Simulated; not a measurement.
Isolated molecules relaxed with PBE0-D4/def2-TZVP; ΔE leaves out vibrations. CCSD(T)/CBS is the MP2 limit (def2-TZVPP, def2-QZVPP) plus CCSD(T) − MP2 in def2-TZVPP, frozen cores. This one scheme is used for every species. DFT in def2-TZVPP. B3LYP here is the variant with VWN-RPA as its local correlation; programs differ in this. def2 core potentials past Kr. For I outer-core shells are correlated without core-valence functions, which leaves a few kJ/mol of doubt a bond. Each species was taken in one conformer, which may not be the lowest.

Consider the ligand exchange at the Al–C bond: `B[CH2][AlH][CH3]` + HI → `[CH3][AlH][I]` + `BC`.

`B[CH2][AlH][CH3]`:

Cartesian coordinates in Å:
```
B -1.775 0.006 -0.864
C -0.386 -0.025 -1.445
Al 0.695 -0.685 0.093
C 1.165 0.502 1.561
H -2.149 0.946 -0.217
H -2.497 -0.950 -0.946
H -0.173 -0.750 -2.234
H 0.101 0.944 -1.610
H 1.230 -2.179 0.032
H 2.249 0.553 1.703
H 0.751 0.119 2.501
H 0.789 1.518 1.424
```

HI:

Cartesian coordinates in Å:
```
I -0.113 0.731 -0.317
H 0.113 -0.731 0.317
```

`[CH3][AlH][I]`:

Z-matrix (Å, degrees):
```
C
Al 1 1.940
H 1 1.091 2 112.7
H 1 1.095 2 110.3 3 121.2
H 1 1.095 2 110.3 3 -121.2
I 2 2.483 1 119.5 3 0.2
H 2 1.580 1 124.3 3 -179.8
```

`BC`:

```xyz
7

B    -0.542   -0.667   -0.187
C     0.466    0.454    0.166
H    -0.581   -1.134   -1.290
H    -1.348   -1.045    0.615
H     1.376    0.468   -0.435
H    -0.080    1.379   -0.095
H     0.708    0.544    1.227
```

Task: Is it downhill or uphill in electronic energy at CCSD(T)/CBS, and by how much? (An estimate is asked.)

Result: Computed: Downhill: ΔE = -30.4 kcal/mol.

Task: What do these levels give: r2SCAN-D4, PBE0, B3LYP, HF/def2-SVP, CCSD(T)/def2-SVP, HF/def2-TZVPP? (Best estimate.)

Result: The calculation gave: r2SCAN-D4 -29.4, PBE0 -30.0, B3LYP -29.9, HF/def2-SVP -36.9, CCSD(T)/def2-SVP -29.4, HF/def2-TZVPP -36.4 kcal/mol.

Largest T1 diagnostic among the species: 0.011.

From PBE to PBE0 (25 % exact exchange), in def2-TZVPP and without D4, ΔE moves by −2.0 kcal/mol. Leaving LDA and LC-ωPBE aside and taking each functional with its dispersion term where it has one, the values, not all of them listed here, spread over 4.8 kcal/mol, from BHLYP-D4 to revPBE-D4. LDA lies +2.3 kcal/mol from PBE without D4.

Wall times of runs on species here (2 to 12 atoms): revPBE-D4/def2-TZVPP single point (4 runs), 0.3 to 1.6 s each on 2 threads; PBE0-D4/def2-TZVPP single point (4 runs), 0.35 to 2.1 s each on 2 threads; BHLYP-D4/def2-TZVPP single point (4 runs), 0.35 to 2.6 s each on 2 threads; CCSD(T)/def2-QZVPP single point (2 runs), 2.6 to 6.5 s each on 2 threads, plus one NVIDIA H100 GPU for one of the runs; PBE0-D4/def2-TZVP relaxation (4 runs), 2 to 21 s each on 2 threads; PBE0-D4/def2-TZVP vibrational analysis (4 runs), 3.6 to 74 s each on 2 threads. The processor was AMD EPYC 9R45 (where recorded). Some hosts and some GPUs were shared with other jobs. The program was a development build.
